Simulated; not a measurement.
Values are calculated unless marked as measured or tabulated.
Fractional charge and spin in the 6p shell of radon: the spin-up occupation runs from 2 to 3 and the spin-down occupation from 2 to 3; the fullest corner is Rn, [Hg] 6p(up 3, down 3). Level of theory: scalar-relativistic Kohn-Sham, LDA (Slater exchange, Perdew-Wang correlation), spin-polarised, spherical densities, finite nucleus; Fermi nuclear charge, rms radius of each element as measured or else 0.836 A^(1/3) + 0.57 fm (a radial shooting solver on a logarithmic mesh with Libxc functionals). Energy (eV) above the fullest corner. The planes named below are the two flat planes that join the four corners, with an edge along up + down = one added electron.

\begin{tabular}{lrrr}
down \ up & 2 & 2.5 & 3 \\ \hline
2 & 32.558 & 21.084 & 11.810 \\
2.5 & 21.084 & 11.943 & 4.907 \\
3 & 11.810 & 4.907 & 0.000 \\
\end{tabular}

Corners above the fullest one (they belong to Rn+ and the next ion): (up 3, down 2) 11.810 eV, (up 2, down 3) 11.810 eV, (up 2, down 2) 32.558 eV. With half an added electron in each spin the energy lies 0.133 eV from the planes, and with half an added electron in spin up alone -1.101 eV. The planes are only a guide here: the flat-plane condition holds for ground states with one frontier orbital, while this shell is degenerate and averaged over m.

Cost: 6 timed runs behind this needed 0.28 to 0.3 s of wall time each (median 0.29 s), on one thread of Arm Neoverse V2. The hosts were shared with other jobs, which can slow a run.
